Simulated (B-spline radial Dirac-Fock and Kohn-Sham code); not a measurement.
## Ionisation of each subshell: Rn³¹⁺

System: the Rn³¹⁺ ion, configuration 1s2 2s2 2p6 3s2 3p6 3d10 4s2 4p6 4d10 4f9; nuclear rms radius 5.6915 fm (A = 222).

The run's input, task.json:

```json
{"items": [{
  "Z": 86,
  "q": 31,
  "cfg": [[1, 0, 2], [2, 0, 2], [2, 1, 6], [3, 0, 2], [3, 1, 6], [3, 2, 10], [4, 0, 2], [4, 1, 6], [4, 2, 10], [4, 3, 9]],
  "A": 222,
  "rrms": 5.6915,
  "do": ["binding"]
}]}
```

Command: `python xray_run.py task.json out`

Calculated with a B-spline atomic structure program, using Dirac-Fock (average of configuration) total-energy differences with a finite nucleus, the Breit interaction including its frequency dependence, and self-energy and vacuum-polarisation corrections. Correlation energy is missing from these numbers. Energies are counted from the vacuum level.

All terms are in eV, carry their sign (relaxation lowers the binding energy) and add up to the binding energy; ⟨r⟩ is the mean radius of the orbital in the initial state.

```tsv
subshell	−ε (Koopmans)	relaxation	Gaunt	retardation	QED	binding energy	⟨r⟩ (bohr)
K (1s)	100118.7	-79.49	-419.81	39.90	-201.85	99457.4	0.015
L1 (2s)	19229.1	-40.68	-49.72	3.77	-32.04	19110.5	0.062
L2 (2p1/2)	18510.6	-45.88	-84.29	8.52	-1.59	18387.4	0.051
L3 (2p3/2)	15754.9	-41.12	-55.38	12.65	-3.89	15667.2	0.060
M1 (3s)	5552.8	-16.78	-9.97	0.75	-7.59	5519.2	0.162
M2 (3p1/2)	5229.6	-18.03	-16.82	1.46	-0.61	5195.6	0.153
M3 (3p3/2)	4595.7	-15.79	-10.78	2.57	-1.05	4570.7	0.170
M4 (3d3/2)	4078.6	-18.74	-7.74	0.76	0.51	4053.4	0.147
M5 (3d5/2)	3947.0	-17.95	-5.52	0.82	0.17	3924.5	0.152
N1 (4s)	2073.3	-3.49	-2.69	0.24	-2.10	2065.3	0.348
N2 (4p1/2)	1928.9	-3.61	-4.39	0.40	-0.16	1921.1	0.347
N3 (4p3/2)	1756.2	-2.89	-2.73	0.70	-0.28	1751.0	0.376
N4 (4d3/2)	1521.7	-3.12	-1.72	0.19	0.12	1517.2	0.371
N5 (4d5/2)	1488.0	-2.88	-1.17	0.21	0.04	1484.2	0.380
N6,7 (4f)	1191.2	-3.36	-0.20	0.02	0.09	1187.8	0.365
```

For the deepest level, K (1s), the Breit terms make up -0.382 % of the binding energy, QED -0.203 % and orbital relaxation -0.080 %.

Spin-orbit splittings: 2p 2720.2 eV, 3p 625.0 eV, 3d 128.9 eV, 4p 170.1 eV, 4d 32.91 eV.

Going to the tabulated ground configuration of the next ion removes an electron from N6,7 (4f), computed at 1187.8 eV. NIST lists 1180 ± 60 eV as the ionisation energy of this species (theoretical), -7.77 eV from the computed value, within the stated uncertainty.
